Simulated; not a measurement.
Gas-phase electronic energies from the program, PBE0-D4/def2-TZVP geometries. CCSD(T)/CBS adds triple-zeta CCSD(T) − MP2 to the extrapolated MP2 energy (def2 sets, frozen cores). DFT in def2-TZVPP. Each species was taken in one conformer, which may not be the lowest.

Reaction (redistribution): `BB(C)[SiH2]F` + `BC(F)C[SiH3]` → `BC(F)[SiH2]F` + `BB(C)C[SiH3]`

`BB(C)[SiH2]F`:

```xyz
12

B    -0.254    1.617    0.893
B     0.224    0.244    0.185
C     1.635   -0.367   -0.107
Si   -1.326   -0.861   -0.510
F    -2.769   -0.169   -0.353
H    -0.430    2.629    0.271
H    -0.580    1.647    2.048
H     2.394   -0.110    0.635
H     1.661   -1.443   -0.296
H     1.951    0.119   -1.044
H    -1.137   -1.156   -1.959
H    -1.370   -2.151    0.236
```

`BC(F)C[SiH3]`:

Z-matrix (Å, degrees):
```
C
F 1 1.396
C 1 1.543 2 109.6
B 1 1.542 2 115.2 3 107.1
H 1 1.092 2 107.1 3 -118.7
Si 3 1.891 1 111.7 2 -35.0
H 3 1.092 1 109.8 2 -155.9
H 3 1.102 1 112.2 2 85.1
H 4 1.194 1 119.4 2 -21.4
H 4 1.195 1 118.8 2 166.5
H 6 1.481 3 111.7 1 72.0
H 6 1.485 3 109.4 1 -50.5
H 6 1.488 3 107.6 1 -168.8
```

`BC(F)[SiH2]F`:

```xyz
10

B    -1.442    0.019    0.532
C    -0.227    0.784    0.018
F     0.363    1.695    0.899
Si    1.119   -0.524   -0.364
F     0.719   -1.264   -1.722
H    -1.992   -0.711   -0.239
H    -1.779    0.073    1.675
H    -0.390    1.279   -0.950
H     2.400    0.191   -0.556
H     1.230   -1.541    0.706
```

`BB(C)C[SiH3]`:

```xyz
15

B     0.755   -1.499    1.285
B     0.493   -0.581   -0.067
C     1.716    0.142   -0.752
C    -0.942   -0.332   -0.629
Si   -1.651    1.217    0.179
H     0.994   -2.674    1.201
H     0.751   -1.053    2.400
H     2.686   -0.334   -0.592
H     1.787    1.138   -0.293
H     1.573    0.305   -1.825
H    -1.665   -1.122   -0.404
H    -0.951   -0.137   -1.708
H    -2.995    1.516   -0.381
H    -1.783    1.025    1.648
H    -0.770    2.390   -0.063
```

```json
{"level": "PBE0-D4", "ΔE (kcal/mol)": "-13.6"}
{"level": "ωB97X-V", "ΔE (kcal/mol)": "-14.3"}
{"level": "B2PLYP", "ΔE (kcal/mol)": "-14.8"}
{"level": "r2SCAN", "ΔE (kcal/mol)": "-13.8"}
```

Q: What does CCSD(T)/CBS give? (Best estimate.)

A: the program gave: -15.0 kcal/mol. The listed levels differ from it by 1.4, 0.7, 0.2, 1.2 kcal/mol.

Largest T1 diagnostic among the species: 0.013.

From PBE to PBE0 (25 % exact exchange), in def2-TZVPP and without D4, ΔE moves by −1.0 kcal/mol.

CCSD(T)/CBS has its own doubt, a few kJ/mol and more with outer-core shells, so smaller differences from it don't rank the levels.

Wall times of runs on species here (10 to 15 atoms): PBE0-D4/def2-TZVPP single point (4 runs), 1.9 to 6.5 s each; wB97X-V/def2-TZVPP single point (4 runs), 4 to 14 s each; PBE0-D4/def2-TZVP relaxation (4 runs), 11 to 96 s each; CCSD(T)/def2-TZVPP single point (4 runs), 1.9 to 6.1 min each; PBE0-D4/def2-TZVP vibrational analysis (2 runs), 58 s to 5.4 min each. They ran on 4 threads of various AMD EPYC and Arm Neoverse processors (where recorded). Some hosts were shared, and the program was a development build.
